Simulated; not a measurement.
Species: the scandium ion Sc+. Configuration: [Ar] 3d1 4p1 (not the ground configuration). Method: non-relativistic Kohn-Sham, BLYP, spin-polarised, spherical densities, point nucleus; open shells are filled with parallel spins first; computed with a radial shooting solver on a logarithmic mesh with Libxc functionals.

Normalised radial functions P(r) = r R(r), r in bohr:

r	3s down
0.006212	0.1090
0.00822	0.1380
0.01079	0.1712
0.01416	0.2083
0.01859	0.2469
0.0244	0.2821
0.03203	0.3059
0.04204	0.3058
0.05518	0.2665
0.07301	0.1686
0.09583	0.0094
0.1258	-0.2002
0.1651	-0.4143
0.2167	-0.5491
0.2844	-0.5047
0.3734	-0.2204
0.4901	0.2584
0.6484	0.7694
0.8511	1.0527
1.117	0.9986
1.466	0.6950
1.925	0.3534
2.526	0.1265
3.316	0.0293
4.353	0.0039
5.759	0.0002
7.559	0.0000
9.922	0.0000
13.02	0.0000

3s down: eigenvalue -61.750 eV, 2 radial nodes at r = 0.0971, 0.427 bohr, <r> = 1.08 bohr, 90 % of the charge inside 1.62 bohr.

The run behind this took 0.2 s (wall time) on one thread (processor not recorded).
